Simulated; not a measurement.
Computed with an electronic-structure code on PBE0-D4/def2-TZVP structures; ΔE is electronic, products minus reactants. CCSD(T)/CBS is the MP2 limit (def2-TZVPP, def2-QZVPP) plus CCSD(T) − MP2 in def2-TZVPP, frozen cores. This one scheme is used for every species. DFT in def2-TZVPP. B3LYP here is the variant with VWN-RPA as its local correlation; programs differ in this. One conformer a species, not always the lowest.

Consider the ligand exchange at the Si–C bond: `O=C[SiH2][SiH2]F` + H–F → `F[SiH2][SiH2]F` + `C=O`.

```csv
level,ΔE (kJ/mol)
r2SCAN-D4,-133.4
PBE0-D4,-124.3
PBE,-123.5
B3LYP,-143.2
```

Q: What does CCSD(T)/CBS give? (Estimate.)

A: the program gave: -131.7 kJ/mol. The listed levels differ from it by -1.7, 7.4, 8.2, -11.5 kJ/mol.

Largest T1 diagnostic among the species: 0.015.

The D4 term adds +7.9 kJ/mol with B3LYP and +4.4 kJ/mol with PBE0; it sums over pairs of atoms, weighted by their polarisabilities, and B3LYP, whose exchange is more repulsive, gets the larger term. In def2-TZVPP, CCSD(T) changes the Hartree–Fock value by +31.0 kJ/mol (the triples alone add +5.1 kJ/mol) and MP2 changes it by +28.8 kJ/mol. From PBE to PBE0 (25 % exact exchange), in def2-TZVPP and without D4, ΔE moves by −5.1 kJ/mol.

CCSD(T)/CBS has its own doubt, a few kJ/mol and more with outer-core shells, so smaller differences from it don't rank the levels.

Wall times of runs on species here (2 to 10 atoms): PBE0-D4/def2-TZVPP single point (4 runs), 0.15 to 2.9 s each on 2 to 4 threads; MP2/def2-QZVPP single point, 22 s on 4 threads. They ran on AMD EPYC 7R13 or Arm Neoverse V1 (where recorded). Some hosts were shared with other jobs. The program was a development build.
